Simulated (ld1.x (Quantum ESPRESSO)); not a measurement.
# Building the TM potential for neodymium (Nd) (PBEsol, fully relativistic).

* Element: neodymium (Nd)
* Generator: ld1.x (Quantum ESPRESSO) 7.5
* Type: norm-conserving Troullier–Martins (Kleinman–Bylander form)
* Functional: PBEsol
* Relativity: fully relativistic
* Frozen core: [Kr] 4d10
* Valence charge: 14
* Reference configuration: 4f4 5s2 5p6 5d0 6s0.5 6p0 (charge +1.5)
* Partial waves: 5s (bound): rc 0.70 bohr; 5p (bound): rc 2.05 bohr; 5d (bound, empty): rc 3.60 bohr; 4f (bound): rc 1.20 bohr
* Local potential: all-electron potential smoothed inside 1.95 bohr (lloc = -2)
* Core correction: Bessel-smoothed model core, default radius (core density twice the valence density)

Open shells are filled in proportion to 2j + 1 (rel_dist='average').

Occupied shells without a wave of their own: 6s. They enter only through the test configuration that unscreens the potential, and ld1.x also counts them in the model core charge.

All-electron outer shells of the reference configuration (PBEsol, scalar-relativistic, ld1.x):

```
shell  level (eV)  outermost node (bohr)  outermost maximum (bohr)
   4p     -234.92                   0.32                      0.59
   4d     -125.81                   0.29                      0.62
   5s      -49.85                   0.72                      1.32
   5p      -31.43                   0.77                      1.50
   4f      -11.03                      –                      0.67
   6s      -10.67                   1.75                      3.42
   5d      -10.33                   0.88                      2.13
   6p       -7.34                   2.08                      4.29
```

Q: Does this generation succeed?

A: No. ld1.x (Quantum ESPRESSO) 7.5 stopped with "run_pseudo: Errors in PS-KS equation": the pseudo-atom solver did not find the valence states with the expected number of nodes, which is the usual sign of a ghost state. The 5s radius of 0.70 bohr lies inside the outermost node of the all-electron wave at 0.72 bohr. Before that it printed "Warning: n=1, l=0 expected 0 nodes, found 1".

Cost: the calculation behind this lasted 3.5 s of wall time on one thread (processor not recorded).
